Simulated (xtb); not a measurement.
xtb input:

```bash
xtb mol.xyz --gfn 2 --sp --chrg -1 --uhf 0
```
mol.xyz:
```
5

B     -0.66503886     0.05057511    -0.01894431
N      0.70388039     0.07004987     0.02414072
H     -1.37605239    -0.96558513    -0.07461875
H     -1.30721419     1.10293443    -0.00402462
H      1.08129813    -0.88057398     0.00437982
```

Question: What final total energy does it print?

Answer: -5.83782 Eh (GFN2-xTB).
